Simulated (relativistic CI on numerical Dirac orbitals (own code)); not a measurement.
## At XVII: computed level list

Method of calculation: Dirac-Coulomb-Breit CI, orbitals from a KLI potential per configuration, model QED, unscaled Slater integrals (own radial code, finite nucleus).

Configuration list (outside the closed core [Kr] 4d10 4f14): 5s2 5p6 5d, 5s2 5p6 5f, 5s2 5p5 5d2, 5s2 5p6 6s, 5s2 5p6 5g, 5s 5p6 5d2, 5s2 5p6 6p, 5s2 5p5 5d 5f, 5s2 5p6 6d, 5s2 5p5 5d 5g, 5s 5p6 5d 5f, 5s2 5p5 5d 6s, 5s2 5p6 7s, 5p6 5d3, 5p5 5d4. Double excitations out of closed p, d and f shells are left out; levels of such configurations are missing from the list, as are those of other unlisted configurations, and high levels can miss mixing partners. These lack a partner that the ground configuration has and come out too high: 5s2 5p5 5d 5f, 5s2 5p5 5d 5g, 5s2 5p5 5d 6s.

The lowest level is 5s2 5p6 5d 2D_3/2, with 100 % of that term; Hund's rules for 5s2 5p6 5d give 2D with J = 3/2, in agreement.

| No. | Configuration | Term | J | E (cm⁻¹) | % | Lifetime (s) | jj configuration (%) |
| --- | --- | --- | --- | --- | --- | --- | --- |
| 1 | 5s2 5p6 5d | 2D | 3/2 | 0 | 100 |  | 5d3/2 (100) |
| 2 | 5s2 5p6 5d | 2D | 5/2 | 45768 | 99 | 9.69e-04 | 5d5/2 (99) |
| 3 | 5s2 5p5 5d2 | 4D° | 1/2 | 598877 | 90 | 4.13e-09 | 5p3/2^3 5d3/2^2 (83) |
| 4 | 5s2 5p5 5d2 | 4D° | 3/2 | 600504 | 55 | 5.92e-09 | 5p3/2^3 5d3/2^2 (92) |
| 5 | 5s2 5p5 5d2 | 4F° | 5/2 | 613518 | 40 | 2.20e-09 | 5p3/2^3 5d3/2^2 (87) |
| 6 | 5s2 5p5 5d2 | 4G° | 7/2 | 622581 | 38 | 5.78e-09 | 5p3/2^3 5d3/2^2 (94) |
| 7 | 5s2 5p6 6s | 2S | 1/2 | 625253 | 100 | 1.39e-07 | 6s (100) |
| 8 | 5s2 5p5 5d2 | 4D° | 5/2 | 637976 | 43 | 1.61e-08 | 5p3/2^3 5d3/2 5d5/2 (93) |
| 9 | 5s2 5p5 5d2 | 4P° | 3/2 | 646884 | 37 | 8.00e-10 | 5p3/2^3 5d3/2^2 (83) |
| 10 | 5s2 5p5 5d2 | 4D° | 7/2 | 649573 | 51 | 3.41e-09 | 5p3/2^3 5d3/2 5d5/2 (85) |
| 11 | 5s2 5p5 5d2 | 4G° | 9/2 | 650125 | 71 | 1.99e-03 | 5p3/2^3 5d3/2 5d5/2 (98) |
| 12 | 5s2 5p5 5d2 | 2D° | 3/2 | 659532 | 41 | 3.21e-10 | 5p3/2^3 5d3/2 5d5/2 (85) |
| 13 | 5s2 5p5 5d2 | 4P° | 5/2 | 660444 | 41 | 2.63e-09 | 5p3/2^3 5d3/2 5d5/2 (94) |
| 14 | 5s2 5p5 5d2 | 4G° | 11/2 | 663331 | 61 | 2.61e-02 | 5p3/2^3 5d3/2 5d5/2 (82) |
| 15 | 5s2 5p5 5d2 | 2G° | 7/2 | 671340 | 46 | 8.17e-09 | 5p3/2^3 5d3/2 5d5/2 (97) |
| 16 | 5s2 5p5 5d2 | 4P° | 1/2 | 678316 | 36 | 5.81e-09 | 5p3/2^3 5d3/2 5d5/2 (96) |
| 17 | 5s2 5p5 5d2 | 2F° | 7/2 | 686612 | 42 | 2.56e-09 | 5p3/2^3 5d3/2 5d5/2 (90) |
| 18 | 5s2 5p5 5d2 | 2D° | 5/2 | 688852 | 41 | 2.66e-10 | 5p3/2^3 5d3/2 5d5/2 (86) |
| 19 | 5s2 5p5 5d2 | 2D° | 3/2 | 695027 | 33 | 1.64e-09 | 5p3/2^3 5d3/2 5d5/2 (93) |
| 20 | 5s2 5p5 5d2 | 2G° | 9/2 | 695379 | 47 | 1.18e-03 | 5p3/2^3 5d3/2 5d5/2 (76) |
| 21 | 5s2 5p5 5d2 | 2H° | 11/2 | 701268 | 61 | 7.18e-04 | 5p3/2^3 5d5/2^2 (82) |
| 22 | 5s2 5p5 5d2 | 2D° | 5/2 | 707954 | 41 | 2.23e-10 | 5p3/2^3 5d5/2^2 (84) |
| 23 | 5s2 5p5 5d2 | 2F° | 7/2 | 710400 | 40 | 2.14e-10 | 5p3/2^3 5d5/2^2 (78) |
| 24 | 5s2 5p5 5d2 | 2F° | 5/2 | 712534 | 37 | 3.15e-11 | 5p3/2^3 5d3/2 5d5/2 (53) |
| 25 | 5s2 5p5 5d2 | 2G° | 9/2 | 722049 | 57 | 3.39e-04 | 5p3/2^3 5d5/2^2 (75) |
| 26 | 5s2 5p5 5d2 | 2P° | 1/2 | 729106 | 61 | 1.83e-10 | 5p3/2^3 5d5/2^2 (94) |
| 27 | 5s2 5p5 5d2 | 2D° | 3/2 | 739858 | 36 | 4.71e-12 | 5p3/2^3 5d3/2 5d5/2 (79) |
| 28 | 5s2 5p5 5d2 | 2F° | 7/2 | 755234 | 38 | 2.21e-10 | 5p3/2^3 5d5/2^2 (75) |
| 29 | 5s2 5p5 5d2 | 2P° | 3/2 | 772193 | 65 | 5.54e-10 | 5p3/2^3 5d5/2^2 (95) |
| 30 | 5s2 5p5 5d2 | 2P° | 1/2 | 774214 | 45 | 7.81e-12 | 5p3/2^3 5d3/2 5d5/2 (60) |
| 31 | 5s2 5p6 6p | 2P° | 1/2 | 796494 | 80 | 2.42e-12 | 6p1/2 (80) |
| 32 | 5s2 5p5 5d2 | 2P° | 3/2 | 807160 | 39 | 3.81e-12 | 5p3/2^3 5d5/2^2 (78) |
| 33 | 5s2 5p5 5d2 | 2D° | 5/2 | 810224 | 33 | 2.79e-12 | 5p3/2^3 5d5/2^2 (70) |
| 34 | 5s2 5p6 5f | 2F° | 7/2 | 824633 | 58 | 2.92e-12 | 5f7/2 (58) |
| 35 | 5s2 5p6 5f | 2F° | 5/2 | 828391 | 49 | 2.12e-12 | 5f5/2 (49) |
| 36 | 5s2 5p6 6p | 2P° | 3/2 | 892347 | 99 | 4.96e-12 | 6p3/2 (99) |
| 37 | 5s2 5p5 5d2 | 2F° | 5/2 | 931300 | 44 | 1.23e-12 | 5p1/2 5p3/2^4 5d3/2^2 (63) |
| 38 | 5s2 5p5 5d2 | 4G° | 7/2 | 938964 | 45 | 1.24e-09 | 5p1/2 5p3/2^4 5d3/2 5d5/2 (98) |
| 39 | 5s2 5p5 5d2 | 2D° | 5/2 | 946718 | 32 | 1.04e-11 | 5p1/2 5p3/2^4 5d3/2 5d5/2 (86) |
| 40 | 5s2 5p5 5d2 | 4D° | 3/2 | 950749 | 39 | 8.31e-11 | 5p1/2 5p3/2^4 5d3/2 5d5/2 (98) |
| 41 | 5s2 5p5 5d2 | 4P° | 1/2 | 954411 | 40 | 1.19e-09 | 5p1/2 5p3/2^4 5d3/2 5d5/2 (98) |
| 42 | 5s2 5p5 5d2 | 2G° | 9/2 | 959198 | 39 | 2.38e-06 | 5p1/2 5p3/2^4 5d3/2 5d5/2 (93) |
| 43 | 5s2 5p5 5d2 | 2P° | 1/2 | 988538 | 58 | 1.14e-12 | 5p1/2 5p3/2^4 5d3/2^2 (79) |
| 44 | 5s2 5p5 5d2 | 4D° | 7/2 | 989385 | 40 | 3.03e-11 | 5p1/2 5p3/2^4 5d5/2^2 (96) |
| 45 | 5s2 5p5 5d2 | 2D° | 3/2 | 1004228 | 27 | 1.60e-11 | 5p1/2 5p3/2^4 5d5/2^2 (95) |

Energies count from the lowest computed level; ° marks odd parity; lifetimes are radiative, by E1, M1, E2, M2, E3 decay to levels of this space only. Filled j subshells are mostly left out of the jj labels.

The mean weight of the leading LS term, summed over parents, in these 45 levels is 51 %, and that of the leading jj configuration (from the same eigenvectors) 85 %, so jj coupling describes them better and the LS labels are nominal.

At this charge energies of transitions that change n are usually good to better than 1 %, and those within a shell (Δn = 0) to a few per cent.

LS names give the leading component of a level, which can be under half, so a name can repeat, a term be missing and a line seem to break the LS rules.

The run behind this took 2.1 s of wall time on one thread of AMD EPYC 7R43 (Zen 3). The host was shared with other jobs, which can slow a run.
